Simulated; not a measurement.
## Worked example: C4H9Br + C3H9N → C4H11N + C3H7Br

Species: C4H9Br `CC(C)(C)Br`, singlet; C3H9N (propylamine) `CCCN`, singlet; C4H11N (tert-butylamine) `CC(C)(C)N`, singlet; C3H7Br (1-bromopropane) `CCCBr`, singlet. The partners trade Br for NH2; both sit on C, so the bond types are kept.

Shapes, held fixed at every level: PBE0-D4/def2-TZVP. Flexible molecules stand in one conformer, not always the lowest. Programs: an electronic-structure code. Electronic energies: no zero-point or thermal term.

At CCSD(T)/def2-TZVPP; 1 Eh = 2625.50 kJ/mol:

| species | energy (Eh) |
| --- | --- |
| C4H9Br | -2730.275173 |
| C3H9N | -174.182789 |
| C4H11N | -213.432932 |
| C3H7Br | -2691.026243 |

Q: Work out ΔE of the reaction at this level.

A: 
1. Products less reactants: (-213.432932) + (-2691.026243) − [(-2730.275173) + (-174.182789)] = -0.001213 Eh = -3.2 kJ/mol.

Other levels give -4.5 (HF/def2-TZVPP) to -1.0 kJ/mol (PBE-D4/def2-TZVPP). No measured value is set beside it here. Relativity is left out for Br. Outer-core shells of Br are correlated, in sets that cover them unevenly. That is about zero within the method's error.

Run times: 24 timed runs behind this (inputs of 11 to 16 atoms) took 2.2 s to 10 min of wall time each (median 8.5 s), on 1 to 4 threads of various AMD EPYC, Arm Neoverse and Intel Xeon processors (where recorded), plus one NVIDIA H100 GPU for 6 of the runs. Some hosts and some GPUs were shared, so the times are rough. The program was a development build.
